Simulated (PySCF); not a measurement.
PySCF input file for CH₁₂OSi₄, SMILES [SiH3][SiH2][Si@@H](C[SiH3])O, B3LYP/def2-TZVP. Geometry optimised at PBE0-D3(BJ)/def2-SVP. The structure was generated by enumeration; whether it is a known compound was not checked. Other conformers were not sampled.

```python
import numpy as np
from pyscf import gto, scf, dft, lo
from pyscf.data import radii

mol = gto.M(
    atom='''
    O    -1.11620462   -1.30884884   -1.96340692
    Si   -0.05240339   -1.21805327   -0.67343866
    C    -0.96797005   -1.07511985    0.96416899
    Si   -2.25336888    0.30103717    1.01415831
    Si    1.24901664    0.70332371   -1.01249417
    Si    2.14869300    1.33428708    1.06058298
    H    -1.66830731   -2.09504284   -2.01555751
    H     0.83074535   -2.43139253   -0.62710739
    H    -0.22220688   -0.89455616    1.75957514
    H    -1.45726394   -2.03454802    1.20825606
    H    -2.75619167    0.51091417    2.40694928
    H    -1.65126338    1.58219352    0.53104999
    H    -3.41498197   -0.03778501    0.13821950
    H     2.36196246    0.43203813   -1.97657167
    H     0.41262043    1.82240680   -1.54785119
    H     3.06995638    2.50604420    0.94708581
    H     1.03945978    1.68690682    2.00243064
    H     2.90580514    0.18600519    1.65244453
    ''',
    basis='def2-TZVP',
    charge=0,
    spin=0,
    max_memory=1600,
    verbose=4,
)
mf = dft.RKS(mol, xc='b3lyp').density_fit(auxbasis='def2-universal-jkfit')
mf.grids.level = 3
mf.conv_tol = 1e-10
mf.max_cycle = 100
mf.kernel()
mf.analyze()

# [left out here: the lines that compute and print the populations, bond orders and multipoles]
```

It prints:

```
PySCF version 2.14.0

[INPUT] verbose = 4
[INPUT] num. atoms = 18
[INPUT] num. electrons = 82
[INPUT] charge = 0
[INPUT] spin (= nelec alpha-beta = 2S) = 0
[INPUT] symmetry False subgroup None
[INPUT] Mole.unit = angstrom
[INPUT] Symbol           X                Y                Z      unit          X                Y                Z       unit  Magmom
[INPUT]  1 O     -1.116204620000  -1.308848840000  -1.963406920000 AA   -2.109321030774  -2.473365846055  -3.710301349876 Bohr   0.0
[INPUT]  2 Si    -0.052403390000  -1.218053270000  -0.673438660000 AA   -0.099028055099  -2.301787085431  -1.272614629094 Bohr   0.0
[INPUT]  3 C     -0.967970050000  -1.075119850000   0.964168990000 AA   -1.829198291282  -2.031682067583   1.822015328899 Bohr   0.0
[INPUT]  4 Si    -2.253368880000   0.301037170000   1.014158310000 AA   -4.258250040818   0.568877804614   1.916481452852 Bohr   0.0
[INPUT]  5 Si     1.249016640000   0.703323710000  -1.012494170000 AA    2.360299374624   1.329089188813  -1.913336684019 Bohr   0.0
[INPUT]  6 Si     2.148693000000   1.334287080000   1.060582980000 AA    4.060441295770   2.521437152746   2.004211364575 Bohr   0.0
[INPUT]  7 H     -1.668307310000  -2.095042840000  -2.015557510000 AA   -3.152643907510  -3.959057186831  -3.808851682210 Bohr   0.0
[INPUT]  8 H      0.830745350000  -2.431392530000  -0.627107390000 AA    1.569881190756  -4.594665983013  -1.185061217791 Bohr   0.0
[INPUT]  9 H     -0.222206880000  -0.894556160000   1.759575140000 AA   -0.419910146194  -1.690466145443   3.325115110193 Bohr   0.0
[INPUT] 10 H     -1.457263940000  -2.034548020000   1.208256060000 AA   -2.753829737805  -3.844738545076   2.283273041746 Bohr   0.0
[INPUT] 11 H     -2.756191670000   0.510914170000   2.406949280000 AA   -5.208447403108   0.965487854459   4.548474934919 Bohr   0.0
[INPUT] 12 H     -1.651263380000   1.582193520000   0.531049990000 AA   -3.120435547724   2.989912428862   1.003539039553 Bohr   0.0
[INPUT] 13 H     -3.414981970000  -0.037785010000   0.138219500000 AA   -6.453380643628  -0.071403320514   0.261197000074 Bohr   0.0
[INPUT] 14 H      2.361962460000   0.432038130000  -1.976571670000 AA    4.463462165904   0.816433741069  -3.735179121874 Bohr   0.0
[INPUT] 15 H      0.412620430000   1.822406800000  -1.547851190000 AA    0.779739606100   3.443849739545  -2.925014830682 Bohr   0.0
[INPUT] 16 H      3.069956380000   2.506044200000   0.947085810000 AA    5.801376772561   4.735737194055   1.789732797362 Bohr   0.0
[INPUT] 17 H      1.039459780000   1.686906820000   2.002430640000 AA    1.964294301701   3.187791887461   3.784045493038 Bohr   0.0
[INPUT] 18 H      2.905805140000   0.186005190000   1.652444530000 AA    5.491175885953   0.351498866848   3.122667597736 Bohr   0.0

nuclear repulsion = 521.623723397373
number of shells = 122
number of NR pGTOs = 440
number of NR cGTOs = 282
basis = def2-TZVP
ecp = {}


[settings echo left out]
init E= -1278.57825073481
  HOMO = -0.288648839719714  LUMO = -0.0638073621921895  gap/eV = 6.11825
cycle= 1 E= -1278.6052407872  delta_E= -0.027  |g|= 0.863  |ddm|= 3.02
  HOMO = -0.151986989392284  LUMO = -0.0081773621604954  gap/eV = 3.91326
cycle= 2 E= -1278.31774010622  delta_E= 0.288  |g|= 1.48  |ddm|= 2.05
  HOMO = -0.275010843879455  LUMO = -0.0252788759348323  gap/eV = 6.79555
cycle= 3 E= -1278.73764198408  delta_E= -0.42  |g|= 0.152  |ddm|= 1.69
  HOMO = -0.277798271910718  LUMO = -0.0230186511783055  gap/eV = 6.93291
cycle= 4 E= -1278.74124166512  delta_E= -0.0036  |g|= 0.0746  |ddm|= 0.141
  HOMO = -0.277254043402769  LUMO = -0.0220661680629729  gap/eV = 6.94402
cycle= 5 E= -1278.74258284842  delta_E= -0.00134  |g|= 0.0131  |ddm|= 0.0566
  HOMO = -0.277544059743224  LUMO = -0.0224777187471244  gap/eV = 6.94071
cycle= 6 E= -1278.74262824846  delta_E= -4.54e-05  |g|= 0.00282  |ddm|= 0.0135
  HOMO = -0.277349292946338  LUMO = -0.0223238095944752  gap/eV = 6.93960
cycle= 7 E= -1278.7426305384  delta_E= -2.29e-06  |g|= 0.000711  |ddm|= 0.00304
  HOMO = -0.277412389784126  LUMO = -0.0223728363411961  gap/eV = 6.93998
cycle= 8 E= -1278.74263068816  delta_E= -1.5e-07  |g|= 0.000157  |ddm|= 0.000826
  HOMO = -0.277395172278211  LUMO = -0.0223617937660678  gap/eV = 6.93981
cycle= 9 E= -1278.74263069583  delta_E= -7.68e-09  |g|= 4.4e-05  |ddm|= 0.000178
  HOMO = -0.277401000528994  LUMO = -0.0223652875708934  gap/eV = 6.93988
cycle= 10 E= -1278.74263069637  delta_E= -5.38e-10  |g|= 1e-05  |ddm|= 4.69e-05
  HOMO = -0.277400158131389  LUMO = -0.0223644718282068  gap/eV = 6.93987
cycle= 11 E= -1278.74263069639  delta_E= -2.32e-11  |g|= 1.89e-06  |ddm|= 9.94e-06
  HOMO = -0.277400424570099  LUMO = -0.0223646324670418  gap/eV = 6.93988
Extra cycle  E= -1278.7426306964  delta_E= -4.55e-13  |g|= 2.44e-06  |ddm|= 3.47e-06
converged SCF energy = -1278.7426306964
**** SCF Summaries ****
Total Energy =                       -1278.742630696395281
Nuclear Repulsion Energy =             521.623723397373283
[...]
pop of  4 Si 1s           1.99999
pop of  4 Si 2s           1.99964
pop of  4 Si 3s           1.14182
pop of  4 Si 4s           0.00226
pop of  4 Si 5s           0.00022
pop of  4 Si 2px          1.99984
pop of  4 Si 2py          1.99984
pop of  4 Si 2pz          1.99984
pop of  4 Si 3px          0.88902
pop of  4 Si 3py          0.91234
pop of  4 Si 3pz          0.89117
pop of  4 Si 4px          0.00605
pop of  4 Si 4py          0.00675
pop of  4 Si 4pz          0.00664
pop of  4 Si 5px          0.00047
pop of  4 Si 5py          0.00036
pop of  4 Si 5pz          0.00024
pop of  4 Si 6px          0.00006
pop of  4 Si 6py          0.00004
pop of  4 Si 6pz          0.00005
pop of  4 Si 3dxy         0.00878
pop of  4 Si 3dyz         0.00255
pop of  4 Si 3dz^2        0.00684
pop of  4 Si 3dxz         0.00615
pop of  4 Si 3dx2-y2      0.00243
pop of  4 Si 4dxy         0.00133
pop of  4 Si 4dyz         0.00125
pop of  4 Si 4dz^2        0.00069
pop of  4 Si 4dxz         0.00228
pop of  4 Si 4dx2-y2      0.00099
pop of  4 Si 4f-3         0.00019
pop of  4 Si 4f-2         0.00089
pop of  4 Si 4f-1         0.00026
pop of  4 Si 4f+0         0.00033
pop of  4 Si 4f+1         0.00093
pop of  4 Si 4f+2         0.00019
pop of  4 Si 4f+3         0.00107
pop of  5 Si 1s           1.99999
pop of  5 Si 2s           1.99964
pop of  5 Si 3s           1.12136
pop of  5 Si 4s           0.00296
pop of  5 Si 5s           0.00020
pop of  5 Si 2px          1.99984
pop of  5 Si 2py          1.99984
pop of  5 Si 2pz          1.99984
pop of  5 Si 3px          0.84856
pop of  5 Si 3py          0.84893
pop of  5 Si 3pz          0.88193
pop of  5 Si 4px          0.00688
pop of  5 Si 4py          0.00702
pop of  5 Si 4pz          0.00732
pop of  5 Si 5px          0.00058
pop of  5 Si 5py          0.00061
pop of  5 Si 5pz          0.00024
pop of  5 Si 6px          0.00007
pop of  5 Si 6py          0.00007
pop of  5 Si 6pz          0.00004
pop of  5 Si 3dxy         0.00739
pop of  5 Si 3dyz         0.00303
pop of  5 Si 3dz^2        0.00486
pop of  5 Si 3dxz         0.00660
pop of  5 Si 3dx2-y2      0.00352
pop of  5 Si 4dxy         0.00242
pop of  5 Si 4dyz         0.00106
pop of  5 Si 4dz^2        0.00123
pop of  5 Si 4dxz         0.00169
pop of  5 Si 4dx2-y2      0.00031
pop of  5 Si 4f-3         0.00008
pop of  5 Si 4f-2         0.00073
pop of  5 Si 4f-1         0.00022
pop of  5 Si 4f+0         0.00044
pop of  5 Si 4f+1         0.00076
pop of  5 Si 4f+2         0.00015
pop of  5 Si 4f+3         0.00058
pop of  6 H 1s            0.63792
pop of  6 H 2s            0.00662
pop of  6 H 3s            0.00603
pop of  6 H 2px           0.00114
pop of  6 H 2py           0.00109
pop of  6 H 2pz           0.00147
pop of  7 H 1s            1.12058
pop of  7 H 2s            0.00316
pop of  7 H 3s            0.00124
pop of  7 H 2px           0.00127
pop of  7 H 2py           0.00267
pop of  7 H 2pz           0.00018
pop of  8 H 1s            0.85906
pop of  8 H 2s            0.00327
pop of  8 H 3s            0.00230
pop of  8 H 2px           0.00032
pop of  8 H 2py           0.00008
pop of  8 H 2pz           0.00043
pop of  9 H 1s            0.86436
pop of  9 H 2s            0.00383
pop of  9 H 3s            0.00233
pop of  9 H 2px           0.00016
pop of  9 H 2py           0.00045
pop of  9 H 2pz           0.00013
pop of  10 H 1s           1.09490
pop of  10 H 2s           0.00281
pop of  10 H 3s           0.00057
pop of  10 H 2px          0.00043
pop of  10 H 2py          0.00010
pop of  10 H 2pz          0.00321
pop of  11 H 1s           1.09804
pop of  11 H 2s           0.00270
pop of  11 H 3s           0.00059
pop of  11 H 2px          0.00059
pop of  11 H 2py          0.00282
pop of  11 H 2pz          0.00040
pop of  12 H 1s           1.09461
pop of  12 H 2s           0.00292
pop of  12 H 3s           0.00053
pop of  12 H 2px          0.00222
pop of  12 H 2py          0.00022
pop of  12 H 2pz          0.00136
pop of  13 H 1s           1.06476
pop of  13 H 2s           0.00288
pop of  13 H 3s           0.00039
pop of  13 H 2px          0.00169
pop of  13 H 2py          0.00012
pop of  13 H 2pz          0.00133
pop of  14 H 1s           1.06045
pop of  14 H 2s           0.00293
pop of  14 H 3s           0.00044
pop of  14 H 2px          0.00101
pop of  14 H 2py          0.00174
pop of  14 H 2pz          0.00046
pop of  15 H 1s           1.07058
pop of  15 H 2s           0.00305
pop of  15 H 3s           0.00039
pop of  15 H 2px          0.00130
pop of  15 H 2py          0.00210
pop of  15 H 2pz          0.00004
pop of  16 H 1s           1.08006
pop of  16 H 2s           0.00259
pop of  16 H 3s           0.00053
pop of  16 H 2px          0.00184
pop of  16 H 2py          0.00024
pop of  16 H 2pz          0.00142
pop of  17 H 1s           1.07971
pop of  17 H 2s           0.00271
pop of  17 H 3s           0.00053
pop of  17 H 2px          0.00094
pop of  17 H 2py          0.00200
pop of  17 H 2pz          0.00058
 [note: PySCF takes these on meta-Lowdin orbitals]
 ** Mulliken atomic charges  **
charge of    0O =     -0.75316
charge of    1Si =      0.81417
charge of    2C =     -0.70017
charge of    3Si =      0.51185
charge of    4Si =      0.10621
charge of    5Si =      0.23900
charge of    6H =      0.34573
charge of    7H =     -0.12909
charge of    8H =      0.13455
charge of    9H =      0.12875
charge of   10H =     -0.10202
charge of   11H =     -0.10514
charge of   12H =     -0.10187
charge of   13H =     -0.07117
charge of   14H =     -0.06703
charge of   15H =     -0.07747
charge of   16H =     -0.08667
charge of   17H =     -0.08646
Dipole moment(X, Y, Z, Debye): -0.47119, -1.73418,  0.62643
Mulliken charges [-0.5268  0.4322 -0.4393  0.2502  0.0529  0.1018  0.3076 -0.0778  0.1349
  0.1227 -0.0574 -0.0481 -0.0564 -0.041  -0.0255 -0.0407 -0.0438 -0.0454] spin [0. 0. 0. 0. 0. 0. 0. 0. 0. 0. 0. 0. 0. 0. 0. 0. 0. 0.]
lowdin charges [-0.1329  0.0601 -0.5231  0.2512  0.0792  0.1171  0.1738 -0.04    0.1536
  0.1472 -0.0438 -0.0367 -0.0415 -0.0269 -0.0217 -0.0389 -0.0378 -0.0388] spin [0. 0. 0. 0. 0. 0. 0. 0. 0. 0. 0. 0. 0. 0. 0. 0. 0. 0.]
meta_lowdin charges [-0.7532  0.8142 -0.7002  0.5118  0.1062  0.239   0.3457 -0.1291  0.1345
  0.1287 -0.102  -0.1051 -0.1019 -0.0712 -0.067  -0.0775 -0.0867 -0.0865] spin [0. 0. 0. 0. 0. 0. 0. 0. 0. 0. 0. 0. 0. 0. 0. 0. 0. 0.]
IAO charges [-0.798   0.9255 -0.8601  0.6524  0.1534  0.325   0.3626 -0.1591  0.1612
  0.1565 -0.1306 -0.1347 -0.1306 -0.0957 -0.0927 -0.1042 -0.1158 -0.1152] spin [0. 0. 0. 0. 0. 0. 0. 0. 0. 0. 0. 0. 0. 0. 0. 0. 0. 0.]
bond order O1-Si2: Mayer 1.150, Wiberg (Lowdin) 1.633
bond order Si2-C3: Mayer 0.930, Wiberg (Lowdin) 1.161
bond order Si2-Si4: Mayer 0.046, Wiberg (Lowdin) 0.188
bond order C3-Si4: Mayer 0.968, Wiberg (Lowdin) 1.208
bond order Si2-Si5: Mayer 0.928, Wiberg (Lowdin) 1.047
bond order Si2-Si6: Mayer 0.025, Wiberg (Lowdin) 0.108
bond order Si5-Si6: Mayer 0.940, Wiberg (Lowdin) 1.164
bond order O1-H7: Mayer 0.884, Wiberg (Lowdin) 1.024
bond order Si2-H7: Mayer 0.030, Wiberg (Lowdin) 0.105
bond order Si2-H8: Mayer 0.909, Wiberg (Lowdin) 0.892
bond order C3-H9: Mayer 0.918, Wiberg (Lowdin) 0.830
bond order C3-H10: Mayer 0.923, Wiberg (Lowdin) 0.838
bond order Si4-H11: Mayer 0.951, Wiberg (Lowdin) 0.951
bond order Si4-H12: Mayer 0.952, Wiberg (Lowdin) 0.942
bond order Si4-H13: Mayer 0.954, Wiberg (Lowdin) 0.953
bond order Si5-H14: Mayer 0.938, Wiberg (Lowdin) 0.924
bond order Si5-H15: Mayer 0.930, Wiberg (Lowdin) 0.922
bond order Si6-H16: Mayer 0.948, Wiberg (Lowdin) 0.961
bond order Si6-H17: Mayer 0.939, Wiberg (Lowdin) 0.956
bond order Si6-H18: Mayer 0.939, Wiberg (Lowdin) 0.959
dipole / D [-0.4712 -1.7342  0.6264] traceless quadrupole (Buckingham) / D A [[-1.0076  6.3251  0.8299]
 [ 6.3251  5.8922  1.0739]
 [ 0.8299  1.0739 -4.8846]]
ESP charges [-0.6792  0.5304 -0.4404  0.3347  0.1345  0.0584  0.4361 -0.1498  0.1153
  0.1373 -0.0974 -0.0845 -0.0861 -0.0628 -0.0399 -0.032  -0.0297 -0.0448]
```

Self-consistency was reached.

Cost: roughly 80 core-seconds.
